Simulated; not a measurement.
# Reading a saddle point

A first-order saddle point of CH₇BN₂, singlet, PBE0-D4/def2-TZVP, with one imaginary mode of 1474i cm⁻¹:

```csv
atom,x (Å),y (Å),z (Å)
B1,0.0745,-0.8537,0.3214
N2,1.6437,-0.8353,0.2691
N3,-0.1599,0.3950,-0.1451
C4,-1.3653,1.1235,-0.3864
H5,1.2390,0.2600,-0.1343
H6,-0.5778,-1.7846,0.6931
H7,2.1424,-0.8670,1.1506
H8,2.0977,-1.4524,-0.3940
H9,-2.2651,0.5458,-0.1413
H10,-1.4385,1.4229,-1.4380
H11,-1.3909,2.0459,0.2049
```

Basis: def2-TZVPP and def2-QZVPP; cores frozen in the correlated methods. Extrapolation: Hartree–Fock as exp(−7.88 √X), correlation as X^−2.97.

(1) Which contacts change along the imaginary mode, and what lies on either side? (A judgement: the text doesn't fix the answer.)

(2) Which side is lower, and how far does the saddle lie above each? (Judge from chemistry; the value comes from the calculation.)

No T1 diagnostic of these runs exceeds 0.015.

## Answers

(1) Computed: The step is CH₇BN₂ ([CH3][NH][BH][NH2]) → CH₄BN ([BH][N][CH3]) + NH₃ (still joined by a long B–N bond), with the molecules in contact on both sides. Shortening one way: N2–H5; lengthening the same way: B1–N2, N3–H5.
```
 pair  one side (Å)  saddle (Å)  other side (Å)
N2–H5          2.70        1.24            1.02
B1–N2          1.41        1.57            1.62
N3–H5          1.01        1.41            2.26
```

(2) Computed: The side with B1–N2, N3–H5 short is lower by 193.3 kJ/mol; the saddle lies 242.3 kJ/mol above it and 49.1 kJ/mol above the other (CCSD(T) at an estimated basis limit (MP2 extrapolated from triple and quadruple zeta, plus CCSD(T) − MP2 in triple zeta); electronic energies).

Labels in which every atom is bracketed show which atoms are joined, not bond orders.

For scale, one of the runs: CCSD(T)/def2-TZVPP, 222 basis functions, launched by `dft run in.yaml --threads 4 --pin off --events-out ev --progress --plain --max-ram 9574MiB`. Hardware: 4 CPU threads of an Arm Neoverse V1, shared host. Wall time 52 s; peak host memory 3.7 GiB.
